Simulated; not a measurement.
Reactions of `N[SiH](F)[SiH2]O`.

Isolated molecules relaxed with PBE0-D4/def2-TZVP; ΔE leaves out vibrations. CBS: MP2 limit from def2 TZ/QZ plus the TZ coupled-cluster correction, frozen cores. This one scheme is used for every species. Double bonds are as drawn, so ΔE can hold a change between cis and trans. One conformer a species, not always the lowest.

Q: Order these by ΔE at CCSD(T)/CBS, lowest first. (Estimate.)
A. `N[SiH](F)[SiH2]O` + `O=CSS` → `O=CS[SiH2]O` + `N[SiH](F)S`
B. `N[SiH](F)[SiH2]O` + H₂O → `O[SiH2][SiH](O)F` + NH₃
C. `N[SiH](F)[SiH2]O` + `OCF` → `N[SiH](F)OCF` + `O[SiH3]`
D. `N[SiH](F)[SiH2]O` + `O[Si](O)(O)O[SiH2]F` → `O[SiH2]O[Si](O)(O)O` + `N[SiH](F)[SiH2]F`
E. `N[SiH](F)[SiH2]O` + `C=C[SiH2]N` → `C=C[SiH2]N[SiH2]O` + `N[SiH2]F`
F. `N[SiH](F)[SiH2]O` + `C[SiH2]/N=C/F` → `C[SiH](N)[SiH2]O` + `F/C=N/[SiH2]F`

A: A (-200.8 kJ/mol), C (-128.3 kJ/mol), E (-98.5 kJ/mol), B (-40.1 kJ/mol), D (-5.1 kJ/mol), F (+7.3 kJ/mol).

Largest T1 diagnostic: 0.017, for `O=CSS`.

Wall-clock times of runs on species here: PBE0-D4/def2-TZVP vibrational analysis (13 runs), 0.8 s to 5.3 min each. They ran on 2 to 4 threads of various AMD EPYC, Arm Neoverse and Intel Xeon processors (where recorded). Some shared hosts; development build.
